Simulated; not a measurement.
CH5AlBN (`[NH2][Al]1[BH][CH2]1`). Charge 0, multiplicity 1. All single points use the PBE0-D4/def2-TZVP geometry. It is one conformer, not always the lowest.

```xyz
9

N     0.401    0.090    2.027
Al    0.710    0.354    0.309
B     0.520    0.379   -1.642
C    -0.712   -0.258   -1.177
H     0.888    0.574    2.764
H    -0.249   -0.573    2.419
H     1.028    0.444   -2.711
H    -1.171   -0.219   -0.167
H    -1.414   -0.791   -1.822
```

Task: What is the dipole moment at r2SCAN/def2-TZVPP? (An estimate is asked.)

Result: Computed: 3.35 D, with components (-0.24, -0.48, 3.31) D in this frame, pointing from negative to positive charge.

Task: And with PBE, B3LYP, ωB97M-V? (Best estimate.)

Result: the program gave: PBE 3.31 D, B3LYP 3.32 D, ωB97M-V 3.40 D.

Task: Give the Mulliken charges with r2SCAN, B3LYP, ωB97M-V in def2-TZVPP. (An estimate is asked.)

Result: Computed: 
```
atom  r2SCAN  B3LYP  ωB97M-V
  N1   -0.46  -0.38    -0.35
 Al2    0.32   0.14     0.15
  B3   -0.06   0.06     0.03
  C4   -0.28  -0.32    -0.36
  H5    0.16   0.13     0.11
  H6    0.16   0.14     0.11
  H7    0.02   0.04     0.10
  H8    0.08   0.08     0.10
  H9    0.08   0.11     0.12
```

B3LYP here is the variant with VWN-RPA as its local correlation; programs differ in this.

Wall-clock times of runs on this molecule (9 atoms): PBE0-D4/def2-TZVPP single point, 2.6 s; B97M-V/def2-TZVPP single point, 9 s; wB97M-V/def2-TZVPP single point, 11 s; PBE0-D4/def2-TZVP relaxation, 30 s; PBE0-D4/def2-TZVP vibrational analysis, 98 s. They ran on 2 threads of Arm Neoverse V2. The hosts were shared, so the times are rough. The program was a development build.
